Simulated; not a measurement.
`C[SiH2][AsH2]` + `C[SiH](F)N[SiH3]` → `[SiH3]N[AsH2]` + `C[SiH2][SiH](C)F`  (redistribution)

Isolated molecules relaxed with PBE0-D4/def2-TZVP; ΔE leaves out vibrations. CCSD(T)/CBS adds triple-zeta CCSD(T) − MP2 to the extrapolated MP2 energy (def2 sets, frozen cores). Functionals use def2-TZVPP. For As outer-core shells are correlated without core-valence functions, which leaves a few kJ/mol of doubt a bond. Scalar relativity is left out up to krypton. Each species was taken in one conformer, which may not be the lowest.

`C[SiH2][AsH2]`:

```xyz
10

C     0.394    0.554    1.390
Si   -0.654    0.150   -0.108
As    0.370   -1.599   -1.333
H    -0.082    1.329    1.995
H     1.379    0.916    1.088
H     0.533   -0.331    2.016
H    -0.856    1.366   -0.941
H    -1.994   -0.345    0.315
H    -0.531   -1.373   -2.539
H     1.442   -0.667   -1.883
```

`C[SiH](F)N[SiH3]`:

Cartesian coordinates in Å:
```
C 0.649 -1.605 0.698
Si -0.265 -0.957 -0.774
F -1.788 -1.449 -0.635
N -0.176 0.750 -0.891
Si -0.223 1.964 0.340
H 1.706 -1.337 0.649
H 0.237 -1.209 1.629
H 0.572 -2.695 0.735
H 0.220 -1.513 -2.061
H -0.227 1.101 -1.838
H -1.415 2.843 0.201
H 0.984 2.833 0.294
H -0.275 1.272 1.652
```

`[SiH3]N[AsH2]`:

```xyz
9

Si   -0.081   -0.175   -1.171
N    -0.461   -0.624    0.445
As    0.102    0.251    1.969
H    -0.597    1.177   -1.531
H    -0.681   -1.179   -2.089
H     1.396   -0.141   -1.343
H    -1.219   -1.262    0.622
H     1.592    0.261    1.630
H    -0.051    1.691    1.468
```

`C[SiH2][SiH](C)F`:

Z-matrix (Å, degrees):
```
C
Si 1 1.876
H 1 1.092 2 110.9
H 1 1.092 2 110.5 3 120.1
H 1 1.092 2 110.7 3 -120.2
Si 2 2.346 1 112.0 3 -179.5
H 2 1.493 1 110.4 3 60.5
H 2 1.492 1 110.4 3 -57.7
F 6 1.614 2 108.2 1 55.5
C 6 1.861 2 113.4 1 176.0
H 6 1.492 2 110.5 1 -60.4
H 10 1.093 6 110.8 2 -178.1
H 10 1.092 6 111.3 2 -57.3
H 10 1.094 6 110.0 2 62.4
```

Question: Is it downhill or uphill in electronic energy at CCSD(T)/CBS, and by how much? (Estimate.)

Answer: the program gave: Uphill: ΔE = +155.9 kJ/mol.

Question: What do these levels give: B2PLYP, PBE, r2SCAN, SCS-MP2/def2-TZVPP, CCSD/def2-TZVPP, SCS-MP2/def2-QZVPP? (An estimate is asked.)

Answer: The calculation gave: B2PLYP 151.4, PBE 139.2, r2SCAN 153.8, SCS-MP2/def2-TZVPP 153.8, CCSD/def2-TZVPP 153.1, SCS-MP2/def2-QZVPP 155.3 kJ/mol.

Largest T1 diagnostic among the species: 0.011.

From PBE to PBE0 (25 % exact exchange), in def2-TZVPP and without D4, ΔE moves by +7.7 kJ/mol.

Wall times of runs on species here (9 to 14 atoms): PBE0-D4/def2-TZVPP single point (4 runs), 1.9 to 4.1 s each; PBE0-D4/def2-TZVP relaxation (4 runs), 13 to 57 s each; MP2/def2-QZVPP single point (4 runs), 14 to 29 s each; PBE0-D4/def2-TZVP vibrational analysis (3 runs), 1.8 to 2.7 min each; CCSD(T)/def2-TZVPP single point (4 runs), 1.9 to 4.3 min each. They ran on 2 to 4 threads of various AMD EPYC and Arm Neoverse processors. The hosts were shared, so the times are rough. The program was a development build.
